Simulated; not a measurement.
Consider the redistribution: `[SiH3]C[AsH2]` + `N=[C](O)[GeH3]` → `N=[C]([SiH3])[GeH3]` + `OC[AsH2]`.

Gas-phase electronic energies from the program, PBE0-D4/def2-TZVP geometries. CBS: MP2 limit from def2 TZ/QZ plus the TZ coupled-cluster correction, frozen cores. DFT in def2-TZVPP. For As, Ge outer-core shells are correlated without core-valence functions, which leaves a few kJ/mol of doubt a bond. Scalar relativity is left out up to krypton. One conformer a species, not always the lowest.

`[SiH3]C[AsH2]`:

```xyz
10

Si   -0.217   -0.522    1.103
C    -0.125    0.929   -0.068
As    0.446    0.459   -1.905
H    -0.653   -0.104    2.466
H     1.120   -1.164    1.213
H    -1.188   -1.523    0.586
H    -1.096    1.422   -0.158
H     0.580    1.682    0.296
H    -0.477   -0.748   -2.050
H     1.611   -0.431   -1.483
```

`N=[C](O)[GeH3]`:

Cartesian coordinates in Å:
```
N 1.287 0.488 -1.091
C 0.575 -0.234 -0.339
O 0.898 -1.526 -0.150
Ge -1.048 0.275 0.669
H 0.939 1.439 -1.150
H 1.697 -1.691 -0.675
H -1.297 1.762 0.376
H -2.236 -0.570 0.193
H -0.815 0.056 2.168
```

`N=[C]([SiH3])[GeH3]`:

Z-matrix (Å, degrees):
```
Si
C 1 1.894
H 1 1.482 2 110.6
H 1 1.488 2 108.5 3 -121.7
H 1 1.488 2 108.5 3 121.7
Ge 2 1.986 1 120.4 3 179.2
N 2 1.273 1 117.2 3 -0.8
H 6 1.538 2 110.7 1 -61.2
H 6 1.540 2 106.2 1 179.2
H 6 1.538 2 110.8 1 59.4
H 7 1.025 2 112.5 1 -179.9
```

`OC[AsH2]`:

Cartesian coordinates in Å:
```
O -0.566 -1.201 0.990
C -0.618 0.008 0.277
As 0.544 -0.051 -1.350
H 0.301 -1.282 1.396
H -0.360 0.871 0.898
H -1.645 0.128 -0.069
H 1.843 0.072 -0.554
H 0.501 1.456 -1.588
```

```
             level  ΔE (kJ/mol)
            PBE-D4        117.0
         r2SCAN-D4        124.0
           PBE0-D4        121.7
            r2SCAN        124.0
              PBE0        121.4
CCSD(T)/def2-TZVPP        115.3
     MP2/CBS(def2)        122.8
    CCSD/CBS(def2)        113.6
```

(1) What does CCSD(T)/CBS give? (An estimate is asked.)

Largest T1 diagnostic among the species: 0.014.

Answers

(1) The calculation gave: +113.8 kJ/mol. The listed levels differ from it by 3.2, 10.2, 7.9, 10.2, 7.6, 1.5, 9.0, -0.2 kJ/mol.

From PBE to PBE0 (25 % exact exchange), in def2-TZVPP and without D4, ΔE moves by +4.8 kJ/mol.

CCSD(T)/CBS has its own doubt, a few kJ/mol and more with outer-core shells, so smaller differences from it don't rank the levels.

Wall-clock times of runs on species here (8 to 11 atoms): PBE-D4/def2-TZVPP single point (4 runs), 1.9 to 3.7 s each on 2 to 4 threads; PBE0-D4/def2-TZVPP single point (4 runs), 2.3 to 5.5 s each on 2 to 4 threads; r2SCAN-D4/def2-TZVPP single point (4 runs), 3.9 to 8.5 s each on 2 to 4 threads; PBE0-D4/def2-TZVP relaxation (4 runs), 17 s to 2.7 min each on 2 to 4 threads; CCSD(T)/def2-TZVPP single point (4 runs), 73 s to 2.6 min each on 2 to 4 threads; PBE0-D4/def2-TZVP vibrational analysis (2 runs), 98 s to 3.5 min each on 2 threads. They ran on Arm Neoverse V1 or Intel Xeon Platinum 8259CL. The hosts were shared with other jobs. The program was a development build.
